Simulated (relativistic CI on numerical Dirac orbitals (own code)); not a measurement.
Electric-dipole transitions in Md³⁴⁺

Computed by Dirac-Coulomb-Breit CI, orbitals from a KLI potential per configuration, model QED (radiative potential, 1s self-energy scaled to tabulated hydrogen-like ionisation energies), unscaled Slater integrals (own radial code, finite nucleus).

Configurations in the expansion (outside the closed core [Kr] 4d10): 4f¹⁴5s²5p⁵, 4f¹⁴5s5p⁶, 4f¹⁴5s²5p⁴5d, 4f¹⁴5s5p⁵5d, 4f¹⁴5s²5p⁴5f, 4f¹⁴5s²5p⁴5g, 4f¹⁴5s5p⁵5f, 4f¹³5s²5p⁶, 4f¹⁴5p⁶5d, 4f¹⁴5s²5p⁴6s, 4f¹⁴5s5p⁴5d², 4f¹⁴5s²5p³5d5f, 4f¹⁴5s5p⁵5g, 4f¹⁴5s²5p⁴6p, 4f¹⁴5p⁶5f, 4f¹⁴5p⁶6s, 4f¹³5s²5p⁵5d, 4f¹⁴5s5p⁴5d6s, 4f¹⁴5s²5p³5f6s, 4f¹⁴5s5p⁵6s, 4f¹⁴5s²5p⁴6d, 4f¹⁴5p⁶5g, 4f¹⁴5s5p⁴5d5g, 4f¹⁴5s5p⁵6p, 4f¹⁴5s²5p³5d², 4f¹⁴5s²5p²5d³, 4f¹⁴5s5p³5d³, 4f¹⁴5s²5p²5d²5f, 4f¹⁴5s²5p²5d²5g, 4f¹⁴5s5p³5d²5f, 4f¹⁴5s²5p³6s², 4f¹⁴5s²5p²5d6s², 4f¹⁴5s5p³5d6s², 4f¹⁴5s²5p²5f6s², 4f¹⁴5s²5p²5g6s², 4f¹⁴5s5p³5f6s². Double excitations out of closed p, d and f shells are left out; levels of such configurations are missing from the list, as are those of other unlisted configurations, and high levels can miss mixing partners. These lack a partner that the ground configuration has and come out too high: 4f¹⁴5s²5p⁴6s, 4f¹⁴5s5p⁵5g, 4f¹⁴5s²5p⁴6p, 4f¹³5s²5p⁵5d, 4f¹⁴5s5p⁵6s.

```
λ vac (Å)                    Lower                        Upper   A (s⁻¹)        gf  Branching (%)
   45.036   4f¹⁴5s²5p⁴5d ²D3/2 [7]   4f¹⁴5s²5p³5d² ²D°3/2 [116]  4.70e+12  5.71e+00           94.3
   45.227   4f¹⁴5s²5p⁴5d ²F7/2 [6]   4f¹⁴5s²5p³5d² ⁴G°7/2 [104]  2.71e+12  6.65e+00           78.9
   45.377   4f¹⁴5s²5p⁴5d ⁴F9/2 [9]   4f¹⁴5s²5p³5d² ⁴D°7/2 [142]  3.51e+12  8.67e+00           96.8
   45.528   4f¹⁴5s²5p⁴5d ²F7/2 [8]   4f¹⁴5s²5p³5d² ⁴P°5/2 [136]  3.60e+12  6.71e+00           97.2
   45.692  4f¹⁴5s²5p⁴5d ²D5/2 [11]   4f¹⁴5s²5p³5d² ²F°7/2 [153]  2.96e+12  7.41e+00           94.9
   45.787   4f¹⁴5s²5p⁴5d ²F7/2 [8]   4f¹⁴5s²5p³5d² ⁴F°9/2 [129]  2.19e+12  6.88e+00           70.8
   45.856   4f¹⁴5s²5p⁴5d ⁴F9/2 [9]  4f¹⁴5s²5p³5d² ⁴G°11/2 [131]  2.69e+12  1.02e+01          100.0
   45.919   4f¹⁴5s²5p⁴5d ²F7/2 [8]   4f¹⁴5s²5p³5d² ²G°7/2 [125]  2.05e+12  5.19e+00           90.2
   46.059    4f¹⁴5s²5p⁵ ²P°3/2 [1]      4f¹⁴5s²5p⁴5d ²P3/2 [26]  3.00e+12  3.82e+00          100.0
   46.067    4f¹⁴5s²5p⁵ ²P°3/2 [1]      4f¹⁴5s²5p⁴5d ²S1/2 [25]  4.34e+12  2.76e+00          100.0
   46.100    4f¹⁴5s²5p⁵ ²P°3/2 [1]      4f¹⁴5s²5p⁴5d ²D5/2 [23]  3.26e+12  6.23e+00          100.0
   46.431    4f¹⁴5s²5p⁵ ²P°1/2 [3]      4f¹⁴5s²5p⁴5d ²D3/2 [94]  2.47e+12  3.20e+00          100.0
   46.442  4f¹⁴5s²5p⁴5d ²D5/2 [13]   4f¹⁴5s²5p³5d² ²F°7/2 [160]  2.49e+12  6.44e+00           81.4
   62.291  4f¹⁴5s²5p⁴5d ²G7/2 [18]    4f¹⁴5s²5p⁴5f ⁴G°9/2 [213]  1.42e+12  8.28e+00           68.7
   62.613   4f¹⁴5s²5p⁴5d ²F7/2 [6]     4f¹⁴5s²5p⁴5f ²G°9/2 [65]  1.17e+12  6.87e+00           70.5
   64.939   4f¹⁴5s²5p⁴5d ⁴D5/2 [4]     4f¹⁴5s²5p⁴5f ⁴F°7/2 [57]  7.69e+11  3.89e+00           89.1
   69.608   4f¹⁴5s²5p⁴5d ⁴F9/2 [9]    4f¹⁴5s²5p⁴5f ⁴G°11/2 [66]  1.06e+12  9.25e+00          100.0
   71.545  4f¹⁴5s²5p⁴5d ²D5/2 [13]     4f¹⁴5s²5p⁴5f ²F°7/2 [71]  1.34e+12  8.22e+00           72.9
   73.438    4f¹⁴5s²5p⁵ ²P°1/2 [3]      4f¹⁴5s²5p⁴5d ²D3/2 [45]  1.18e+12  3.83e+00           94.0
   74.147    4f¹⁴5s²5p⁵ ²P°3/2 [1]      4f¹⁴5s²5p⁴5d ²D5/2 [13]  1.06e+12  5.22e+00          100.0
```

Terms are leading LS components. Brackets give the number of a level in order of energy, since labels repeat. The list gives strong lines, with weight on those to low levels, without lines whose two gauges differ by over a factor of 2.5, among the lowest 400 of 8428 levels, so that lines to higher ones, which can be the strongest, are missing. Levels whose partners in the same complex of configurations lie outside the list can be far off, and so can their lines. Rates are taken at the computed energies, electric ones in the length gauge.

At this charge energies of transitions that change n are usually good to better than 1 %, and those within a shell (Δn = 0) to a few per cent.

LS names give the leading component of a level, which can be under half, so a name can repeat, a term be missing and a line seem to break the LS rules.

Time and hardware: the calculation behind this took 13 s of wall time on one thread of AMD EPYC 9R45 (Zen 5). The host was shared with other jobs, which can slow a run.
